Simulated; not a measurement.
# Nudged elastic band run: BBrF$_{2}$H$_{2}$

Input file:

```yaml
crystal:
  periodic: [false, false, false]
  atoms:
    - { symbol: B, position_ang: [-0.012496, 0.480005, -0.173686] }
    - { symbol: H, position_ang: [-0.018903, 0.86525, 0.967725] }
    - { symbol: F, position_ang: [1.129069, 0.32487, -0.841855] }
    - { symbol: F, position_ang: [-1.148667, 0.253338, -0.830523] }
    - { symbol: Br, position_ang: [0.091744, -2.700131, 1.077426] }
    - { symbol: H, position_ang: [0.095253, -2.308633, 2.460113] }
basis:
  gaussian: { orbitals: def2-SVPD }
hamiltonian:
  xc: pbe
neb:
  order_check: false
  images: 9
  f_tol: 0.05
  max_iterations: 60
  final_atoms:
    - { symbol: B, position_ang: [0.02001929, -0.63759638, -0.52790213] }
    - { symbol: H, position_ang: [0.00667897, 0.38912972, 2.28817122] }
    - { symbol: F, position_ang: [1.14335841, 0.06793304, -0.58556825] }
    - { symbol: F, position_ang: [-1.14454547, -0.00120595, -0.57016467] }
    - { symbol: Br, position_ang: [0.07850449, -2.54682802, -0.41174891] }
    - { symbol: H, position_ang: [0.03198431, -0.35673341, 2.46641274] }
  initial_path:
    images:
      - { positions_ang: [[-0.012496, 0.480005, -0.173686], [-0.018903, 0.86525, 0.967725], [1.129069, 0.32487, -0.841855], [-1.148667, 0.253338, -0.830523], [0.091744, -2.700131, 1.077426], [0.095253, -2.308633, 2.460113]] }
      - { positions_ang: [[-0.01030911, 0.38702304, -0.13530304], [-0.01493895, 0.68448408, 1.08563822], [1.13134982, 0.26790546, -0.80211249], [-1.14807777, 0.20990043, -0.79233765], [0.09361228, -2.60562591, 0.99758055], [0.08436372, -2.0289881, 2.30573442]] }
      - { positions_ang: [[-0.00812221, 0.29404109, -0.09692009], [-0.01097489, 0.50371815, 1.20355144], [1.13363064, 0.21094091, -0.76236999], [-1.14748854, 0.16646287, -0.7541523], [0.09548056, -2.51112082, 0.91773511], [0.07347444, -1.7493432, 2.15135583]] }
      - { positions_ang: [[-0.00593532, 0.20105913, -0.05853713], [-0.00701084, 0.32295223, 1.32146467], [1.13591145, 0.15397637, -0.72262748], [-1.1468993, 0.1230253, -0.71596695], [0.09734884, -2.41661573, 0.83788966], [0.06258516, -1.46969831, 1.99697725]] }
      - { positions_ang: [[-0.00374842, 0.10807718, -0.02015418], [-0.00304678, 0.1421863, 1.43937789], [1.13819227, 0.09701182, -0.68288498], [-1.14631007, 0.07958774, -0.67778161], [0.09921712, -2.32211063, 0.75804421], [0.05169588, -1.19005341, 1.84259866]] }
      - { positions_ang: [[-0.00156153, 0.01509522, 0.01822878], [0.00091727, -0.03857962, 1.55729111], [1.14047309, 0.04004728, -0.64314247], [-1.14572084, 0.03615017, -0.63959626], [0.1010854, -2.22760554, 0.67819876], [0.0408066, -0.91040851, 1.68822008]] }
      - { positions_ang: [[0.00275463, -0.1154431, -0.0909974], [0.00206961, 0.04696225, 1.70346713], [1.14105015, 0.04562443, -0.63162763], [-1.14548577, 0.02867895, -0.62570994], [0.09656922, -2.29145004, 0.46020923], [0.03904215, -0.79967349, 1.84385861]] }
      - { positions_ang: [[0.0070708, -0.24598142, -0.20022359], [0.00322195, 0.13250411, 1.84964316], [1.14162722, 0.05120158, -0.62011279], [-1.14525069, 0.02120772, -0.61182362], [0.09205304, -2.35529453, 0.2422197], [0.03727769, -0.68893847, 1.99949714]] }
      - { positions_ang: [[0.01138696, -0.37651974, -0.30944977], [0.00437429, 0.21804598, 1.99581918], [1.14220428, 0.05677874, -0.60859794], [-1.14501562, 0.0137365, -0.5979373], [0.08753685, -2.41913903, 0.02423016], [0.03551323, -0.57820345, 2.15513567]] }
      - { positions_ang: [[0.01570313, -0.50705806, -0.41867595], [0.00552663, 0.30358785, 2.1419952], [1.14278135, 0.06235589, -0.5970831], [-1.14478055, 0.00626527, -0.58405099], [0.08302067, -2.48298352, -0.19375937], [0.03374877, -0.46746843, 2.31077421]] }
      - { positions_ang: [[0.02001929, -0.63759638, -0.52790213], [0.00667897, 0.38912972, 2.28817122], [1.14335841, 0.06793304, -0.58556825], [-1.14454547, -0.00120595, -0.57016467], [0.07850449, -2.54682802, -0.41174891], [0.03198431, -0.35673341, 2.46641274]] }
```

Command:

```bash
$ dft run input.yaml --threads 4 --pin off --max-ram 5120MiB --backend cpu --events-out ev --progress --plain --runs-dir out
```

Output, in part (warnings, iteration lines, the closing report on the highest movable image, with atoms numbered from 0):

```
NEB end point (image 0): max|allowed force component| = 5.181e-3 eV/Å (the criterion of neb.relax_end_points is 1.000e-2)
NEB end point (image 10): max|allowed force component| = 2.420e-3 eV/Å (the criterion of neb.relax_end_points is 1.000e-2)
NEB iter   1: max|band force component| = 5.488e0 eV/Å  barrier→ = 2.0824 eV  barrier← = 2.4421 eV  Δτ_max = 0.2000 Å  (288 SCF iters)
NEB iter   2: max|band force component| = 2.945e0 eV/Å  barrier→ = 1.2140 eV  barrier← = 1.5737 eV  Δτ_max = 0.1993 Å  (294 SCF iters)
NEB iter   3: max|band force component| = 3.204e0 eV/Å  barrier→ = 0.9115 eV  barrier← = 1.2712 eV  Δτ_max = 0.1037 Å  (295 SCF iters)
NEB iter   4: max|band force component| = 2.119e0 eV/Å  barrier→ = 0.8813 eV  barrier← = 1.2410 eV  Δτ_max = 0.1016 Å  (274 SCF iters)
NEB iter   5: max|band force component| = 9.044e-1 eV/Å  barrier→ = 0.8453 eV  barrier← = 1.2050 eV  Δτ_max = 0.1899 Å  (269 SCF iters)
NEB iter   6: max|band force component| = 9.083e0 eV/Å  barrier→ = 0.8388 eV  barrier← = 1.1985 eV  Δτ_max = 0.1024 Å  (262 SCF iters)
NEB iter   7: max|band force component| = 3.219e0 eV/Å  barrier→ = 0.8216 eV  barrier← = 1.1812 eV  Δτ_max = 0.1842 Å  (259 SCF iters)
NEB iter   8: max|band force component| = 1.277e0 eV/Å  barrier→ = 0.7864 eV  barrier← = 1.1461 eV  Δτ_max = 0.1975 Å  (280 SCF iters)
NEB iter   9: max|band force component| = 3.468e0 eV/Å  barrier→ = 0.8167 eV  barrier← = 1.1764 eV  Δτ_max = 0.1017 Å  (278 SCF iters)
NEB iter  10: max|band force component| = 2.072e0 eV/Å  barrier→ = 0.7867 eV  barrier← = 1.1464 eV  Δτ_max = 0.1000 Å  (274 SCF iters)
NEB iter  11: max|band force component| = 8.159e-1 eV/Å  barrier→ = 0.7634 eV  barrier← = 1.1231 eV  Δτ_max = 0.2000 Å  (271 SCF iters)
NEB iter  12: max|band force component| = 9.420e0 eV/Å  barrier→ = 0.8133 eV  barrier← = 1.1730 eV  Δτ_max = 0.0982 Å  (263 SCF iters)
NEB iter  13: max|band force component| = 1.807e0 eV/Å  barrier→ = 0.7992 eV  barrier← = 1.1589 eV  Δτ_max = 0.2000 Å  (269 SCF iters)
NEB iter  14: max|band force component| = 1.891e0 eV/Å  barrier→ = 0.6971 eV  barrier← = 1.0568 eV  Δτ_max = 0.1019 Å  (279 SCF iters)
NEB iter  15: max|band force component| = 3.119e0 eV/Å  barrier→ = 0.7565 eV  barrier← = 1.1162 eV  Δτ_max = 0.0498 Å  (267 SCF iters)
NEB iter  16: max|band force component| = 7.998e-1 eV/Å  barrier→ = 0.7399 eV  barrier← = 1.0996 eV  Δτ_max = 0.0995 Å  (247 SCF iters)
NEB iter  17: max|band force component| = 4.180e0 eV/Å  barrier→ = 0.7066 eV  barrier← = 1.0663 eV  Δτ_max = 0.0506 Å  (264 SCF iters)
NEB iter  18: max|band force component| = 2.719e0 eV/Å  barrier→ = 0.6971 eV  barrier← = 1.0568 eV  Δτ_max = 0.1042 Å  (260 SCF iters)
NEB iter  19: max|band force component| = 1.444e0 eV/Å  barrier→ = 0.7018 eV  barrier← = 1.0615 eV  Δτ_max = 0.1021 Å  (264 SCF iters)
NEB iter  20: max|band force component| = 3.157e0 eV/Å  barrier→ = 0.7576 eV  barrier← = 1.1172 eV  Δτ_max = 0.0502 Å  (262 SCF iters)
NEB iter  21: max|band force component| = 1.158e0 eV/Å  barrier→ = 0.7407 eV  barrier← = 1.1003 eV  Δτ_max = 0.0531 Å  (253 SCF iters)
NEB iter  22: max|band force component| = 6.281e-1 eV/Å  barrier→ = 0.7399 eV  barrier← = 1.0996 eV  CI = image 5  Δτ_max = 0.1011 Å  (259 SCF iters)
NEB iter  23: max|band force component| = 2.337e0 eV/Å  barrier→ = 0.8285 eV  barrier← = 1.1882 eV  CI = image 5  Δτ_max = 0.0507 Å  (278 SCF iters)
NEB iter  24: max|band force component| = 7.243e-1 eV/Å  barrier→ = 0.8259 eV  barrier← = 1.1856 eV  CI = image 5  Δτ_max = 0.1007 Å  (257 SCF iters)
NEB iter  25: max|band force component| = 1.624e0 eV/Å  barrier→ = 0.8239 eV  barrier← = 1.1836 eV  CI = image 5  Δτ_max = 0.0484 Å  (266 SCF iters)
NEB iter  26: max|band force component| = 3.550e-1 eV/Å  barrier→ = 0.8229 eV  barrier← = 1.1826 eV  CI = image 5  Δτ_max = 0.0985 Å  (254 SCF iters)
NEB iter  27: max|band force component| = 2.958e0 eV/Å  barrier→ = 0.8228 eV  barrier← = 1.1825 eV  CI = image 5  Δτ_max = 0.0499 Å  (260 SCF iters)
NEB iter  28: max|band force component| = 9.131e-1 eV/Å  barrier→ = 0.8227 eV  barrier← = 1.1824 eV  CI = image 5  Δτ_max = 0.0973 Å  (237 SCF iters)
NEB iter  29: max|band force component| = 3.310e0 eV/Å  barrier→ = 0.8227 eV  barrier← = 1.1824 eV  CI = image 5  Δτ_max = 0.0485 Å  (258 SCF iters)
NEB iter  30: max|band force component| = 1.598e0 eV/Å  barrier→ = 0.8227 eV  barrier← = 1.1824 eV  CI = image 5  Δτ_max = 0.0977 Å  (239 SCF iters)
NEB iter  31: max|band force component| = 1.857e0 eV/Å  barrier→ = 0.8227 eV  barrier← = 1.1824 eV  CI = image 5  Δτ_max = 0.0492 Å  (264 SCF iters)
NEB iter  32: max|band force component| = 9.378e-1 eV/Å  barrier→ = 0.8227 eV  barrier← = 1.1824 eV  CI = image 5  Δτ_max = 0.0248 Å  (241 SCF iters)
NEB iter  33: max|band force component| = 4.611e-1 eV/Å  barrier→ = 0.8227 eV  barrier← = 1.1824 eV  CI = image 5  Δτ_max = 0.0498 Å  (246 SCF iters)
NEB iter  34: max|band force component| = 1.430e0 eV/Å  barrier→ = 0.8227 eV  barrier← = 1.1824 eV  CI = image 5  Δτ_max = 0.0247 Å  (238 SCF iters)
NEB iter  35: max|band force component| = 4.728e-1 eV/Å  barrier→ = 0.8227 eV  barrier← = 1.1824 eV  CI = image 5  Δτ_max = 0.0493 Å  (250 SCF iters)
NEB iter  36: max|band force component| = 2.433e-1 eV/Å  barrier→ = 0.8227 eV  barrier← = 1.1824 eV  CI = image 5  Δτ_max = 0.0494 Å  (243 SCF iters)
NEB iter  37: max|band force component| = 1.943e0 eV/Å  barrier→ = 0.8227 eV  barrier← = 1.1824 eV  CI = image 5  Δτ_max = 0.0242 Å  (238 SCF iters)
NEB iter  38: max|band force component| = 8.744e-1 eV/Å  barrier→ = 0.8227 eV  barrier← = 1.1824 eV  CI = image 5  Δτ_max = 0.0211 Å  (217 SCF iters)
NEB iter  39: max|band force component| = 7.493e-2 eV/Å  barrier→ = 0.8227 eV  barrier← = 1.1824 eV  CI = image 5  Δτ_max = 0.0049 Å  (208 SCF iters)
NEB iter  40: max|band force component| = 4.041e-2 eV/Å  barrier→ = 0.8227 eV  barrier← = 1.1824 eV  CI = image 5  Δτ_max = 0.0000 Å  (420 SCF iters)
Total energy: -76161.58527527 eV, -2798.8866346895 hartree
Atom 0 at     0.011705    -0.193066     0.114435 Å, force     0.000041     0.000003    -0.000002 eV/Å
Atom 1 at     0.006048     0.206099     1.382298 Å, force    -0.000006    -0.000002     0.000002 eV/Å
Atom 2 at     1.171431     0.123324    -0.478388 Å, force    -0.000020    -0.000002    -0.000004 eV/Å
Atom 3 at    -1.170109     0.054804    -0.467270 Å, force    -0.000004     0.000001     0.000003 eV/Å
Atom 4 at     0.079440    -2.415572     0.682042 Å, force     0.000000    -0.000000     0.000000 eV/Å
Atom 5 at     0.037485    -0.860890     1.426084 Å, force    -0.000011     0.000000     0.000001 eV/Å
Dipole moment:    -0.000945     0.087803     0.342243 e Å
```

The forces met the threshold. A vibrational analysis at the climbing image gives one clearly imaginary mode, 730i cm⁻¹: a first-order saddle point. The orbitals stay closed-shell, which can raise the energy where a bond breaks towards radicals; this wasn't checked here.

Final band (atoms are numbered from 1 in the order of the input):

| image | path coordinate (Å) | energy (kJ/mol) | B1–H2 (Å) | Br5–H6 (Å) | B1–Br5 (Å) |
| --- | --- | --- | --- | --- | --- |
| 0 | 0.00 | 0.0 | 1.20 | 1.44 | 3.42 |
| 1 | 0.48 | 0.9 | 1.21 | 1.44 | 3.33 |
| 2 | 0.96 | 4.4 | 1.21 | 1.44 | 3.30 |
| 3 | 1.44 | 12.0 | 1.21 | 1.44 | 3.11 |
| 4 | 1.92 | 37.6 | 1.23 | 1.49 | 2.70 |
| 5 | 2.39 | 79.4 | 1.33 | 1.72 | 2.29 |
| 6 | 2.81 | 36.7 | 1.59 | 2.07 | 2.06 |
| 7 | 3.23 | -7.0 | 1.97 | 2.43 | 1.95 |
| 8 | 3.65 | -26.9 | 2.35 | 2.81 | 1.92 |
| 9 | 4.07 | -33.4 | 2.70 | 3.18 | 1.92 |
| 10 | 4.48 | -34.7 | 3.00 | 3.62 | 1.91 |

Run time: 5.8 min on 4 threads of AMD EPYC 7B13 (Zen 3), with other jobs on the host, peak memory 0.2 GiB.
